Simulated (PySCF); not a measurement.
Species: C6H9BFN.
Bonds: B1–N2, N2–C3, C3–C4 (aromatic), C4–C5 (aromatic), C5–C6 (aromatic), C6–C7 (aromatic), C7–C8 (aromatic), C8–F9, C3–C8 (aromatic). Hydrogens: H10, H11, H12 on B1; H13, H14 on N2; H15 on C4; H16 on C5; H17 on C6; H18 on C7.

Level: wB97X-D/def2-SVPD in PySCF, non-relativistic, on one gas-phase PBE0-D3(BJ)/def2-SVP geometry that isn't relaxed in the solvent. The solvent is an IEF-PCM continuum (cavity from Bondi-type radii × 1.2), and excitations are vertical TDDFT with non-equilibrium linear response and a frozen core. Specific hydrogen bonds and non-electrostatic terms are outside this model.

Gas-phase singlets (H = HOMO, L = LUMO):

```tsv
state	E (eV)	λ (nm)	f	leading configurations
S1	5.402	230	0.015	H→L 47%, H-1→L 14%, H-1→L+1 14%
S2	6.132	202	0.017	H-1→L 31%, H→L+1 30%, H→L 16%
S3	6.724	184	0.035	H-2→L 61%, H-1→L 24%
S4	6.856	181	0.163	H→L 22%, H-1→L+1 17%, H-2→L 17%
S5	7.033	176	0.649	H→L+1 33%, H-1→L+1 21%, H-1→L 17%
```

Problem. How does the list change in cyclohexane (ε = 2.017)?

Solution. 
```tsv
state	E (eV)	λ (nm)	f	leading configurations	change by rank (eV)
S1	5.402	229	0.022	H→L 59%, H-1→L+1 24%	0.000
S2	6.121	203	0.022	H-1→L 47%, H→L+1 36%, H→L 10%	-0.011
S3	6.847	181	0.516	H→L+1 48%, H-1→L 36%	+0.123
S4	6.869	181	0.933	H-1→L+1 56%, H→L 25%	+0.013
S5	7.089	175	0.014	H-2→L 89%	+0.056
```

Problem. What are the lowest 5 singlets in methanol (ε = 32.61)?

Solution. 
```
state  E (eV)  λ (nm)      f            leading configurations  change by rank (eV)
   S1   5.422     229  0.019              H→L 61%, H-1→L+1 28%               +0.020
   S2   6.150     202  0.019              H-1→L 50%, H→L+1 38%               +0.018
   S3   6.919     179  0.543  H→L+1 48%, H-1→L 34%, H-1→L+1 9%               +0.195
   S4   6.932     179  0.909              H-1→L+1 57%, H→L 26%               +0.076
   S5   7.327     169  0.002              H→L+2 55%, H→L+3 26%               +0.294
```

Problem. How do the frontier levels move from gas to methanol?

Solution. 
| orbital | gas (eV) | solvent (eV) | change (eV) |
| --- | --- | --- | --- |
| LUMO+2 | 1.83 | 2.07 | +0.24 |
| LUMO+1 | 1.01 | 1.33 | +0.32 |
| LUMO | 0.64 | 0.98 | +0.34 |
| HOMO | -9.42 | -9.19 | +0.23 |
| HOMO-1 | -9.62 | -9.45 | +0.17 |
| HOMO-2 | -9.82 | -10.29 | -0.47 |
| HOMO-3 | -10.04 | -10.37 | -0.33 |

The HOMO–LUMO gap goes from 10.06 to 10.16 eV. Rows go by rank; for HOMO-3, HOMO-2, HOMO-1, HOMO and LUMO+2 the atom shares or the degeneracy differ between the runs, so the row needn't follow one orbital.

The run took about 90 s of CPU time (one thread, shared machine). This is the whole response run at wB97X-D/def2-SVPD in methanol, SCF included.

The values belong to the conformer `[BH3-:1][NH2+:2][c:3]1[cH:4][cH:5][cH:6][cH:7][c:8]1[F:9]`: B1–N2–C3–C4 -65°.
